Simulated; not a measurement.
`FC[CH](Cl)[GeH3]` and `B[CH](Cl)[GeH3]` differ in one atom or group.

PBE0-D4/def2-TZVP geometries, multiplicity 1. Each molecule was computed in one conformer, which needn't be the lowest.

Scalar relativity is left out up to krypton.

| property | `FC[CH](Cl)[GeH3]` |
| --- | --- |
| size of the dipole moment (B3LYP/def2-TZVPP) / D | 2.51 |
| HOMO energy (PBE0/def2-TZVPP) / eV | -8.13 |
| LUMO energy (ωB97M-V/def2-TZVPP) / eV | 1.96 |
| LUMO energy (B3LYP/def2-TZVPP) / eV | -0.09 |
| HOMO energy (PBE/def2-TZVPP) / eV | -6.81 |
| HOMO energy (ωB97M-V/def2-TZVPP) / eV | -10.35 |

Q: Give the same properties after the change, and the shifts. (Best estimate.)

A: Computed: 
```
                                        property  `B[CH](Cl)[GeH3]`  shift
size of the dipole moment (B3LYP/def2-TZVPP) / D               1.68  -0.83
              HOMO energy (PBE0/def2-TZVPP) / eV              -7.86   0.27
           LUMO energy (ωB97M-V/def2-TZVPP) / eV               0.31  -1.65
             LUMO energy (B3LYP/def2-TZVPP) / eV              -1.80  -1.71
               HOMO energy (PBE/def2-TZVPP) / eV              -6.61   0.20
           HOMO energy (ωB97M-V/def2-TZVPP) / eV             -10.05   0.30
```

With PBE0 the HOMO rises by 0.27 eV and the LUMO falls by 1.76 eV, so the gap narrows by about 2.03 eV. PBE moves the HOMO by 0.20 eV and ωB97M-V by 0.30 eV. Dipoles are sizes alone; their direction can turn.

B3LYP here is the variant with VWN-RPA as its local correlation; programs differ in this.

Positive LUMOs are unbound, so they and the gaps depend on the basis.

Wall times of runs on species here (10 to 11 atoms): PBE0-D4/def2-TZVPP single point (2 runs), 2.7 to 6.5 s each on 2 to 4 threads; wB97M-V/def2-TZVPP single point (2 runs), 10 to 21 s each on 2 to 4 threads; PBE0-D4/def2-TZVP relaxation (2 runs), 23 to 51 s each on 2 to 4 threads, plus one NVIDIA H100 GPU for one of the runs. They ran on AMD EPYC 7R13 or Arm Neoverse V2. The hosts and some GPUs were shared, and the program was a development build.
